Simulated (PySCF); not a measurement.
Computed vibrations of Yb(CH3)3

Yb(CH3)3 (singlet in the valence; each metal's 4f electrons, 13 of them, lie in its core potential, out of spins and levels). PySCF 2.14.0, RKS BP86, Yb lcecp-1-SVP with ECP59, C def2-SVP, H def2-SVP; non-relativistic Hamiltonian with scalar-relativistic core potentials where named; density fitting; no spin-orbit coupling. Central differences of gradients.

```xyz
13

Yb    0.0000    0.0000    0.0000
C     2.3544   -0.0104    0.0000
H     2.7913    0.5168   -0.8844
H     2.7913    0.5168    0.8844
H     2.8081   -1.0310    0.0000
C    -1.1682    2.0442    0.0000
H    -1.8433    2.1590   -0.8844
H    -1.8433    2.1590    0.8844
H    -0.5112    2.9474    0.0000
C    -1.1863   -2.0338    0.0000
H    -0.9481   -2.6758   -0.8844
H    -0.9481   -2.6758    0.8844
H    -2.2969   -1.9164    0.0000
```

Run from Python with OMP_NUM_THREADS=2. Where DIIS fails, smearing, a level shift and second-order steps follow.
It took 3.9 min on 2 threads of Intel(R) Xeon(R) Platinum 8259CL CPU @ 2.50GHz (Skylake/Cascade Lake), with other jobs on the host.

**Question.** What are the harmonic wavenumbers and infrared intensities?

**Answer.** Modes are labelled in C3h; negative numbers are unstable modes, those under 60 cm⁻¹ near the noise; a finer grid moves soft modes by up to 10 cm⁻¹.
| cm⁻¹ | km/mol | symmetry |
| --- | --- | --- |
| -74 | – | a'' |
| -56 | – | e'' |
| -56 | – | e'' |
| -47 | – | a'' |
| 96 | 0.2 | e' |
| 96 | 0.2 | e' |
| 338 | 0.0 | a' |
| 350 | 0.0 | e'' |
| 350 | 0.0 | e'' |
| 365 | 155.4 | a'' |
| 387 | 35.8 | e' |
| 387 | 35.8 | e' |
| 421 | 0.0 | a' |
| 488 | 73.9 | e' |
| 488 | 73.9 | e' |
| 1111 | 12.0 | e' |
| 1111 | 12.0 | e' |
| 1113 | 0.0 | a' |
| 1362 | 2.9 | e' |
| 1362 | 2.9 | e' |
| 1362 | 0.0 | a' |
| 1363 | 0.3 | a'' |
| 1366 | 0.0 | e'' |
| 1366 | 0.0 | e'' |
| 2893 | 14.8 | e' |
| 2893 | 14.8 | e' |
| 2896 | 0.0 | a' |
| 2968 | 0.0 | e'' |
| 2968 | 0.0 | e'' |
| 2969 | 68.8 | a'' |
| 2984 | 0.0 | a' |
| 2985 | 30.8 | e' |
| 2985 | 30.8 | e' |

**Question.** Is this a minimum?

**Answer.** No: 4 unstable; the lowest moves the atoms so:
```
Yb   0.00  0.00 -0.04
C    0.00  0.00  0.15
H    0.04 -0.24  0.02
H   -0.04  0.24  0.02
H    0.00  0.00  0.43
C    0.00  0.00  0.15
H    0.19  0.15  0.02
H   -0.19 -0.15  0.02
H    0.00  0.00  0.43
C    0.00  0.00  0.15
H   -0.23  0.09  0.02
H    0.23 -0.09  0.02
H    0.00  0.00  0.43
```

An lcecp potential fixes the number of 4f electrons, so in runs with it no electron can move into or out of that shell.
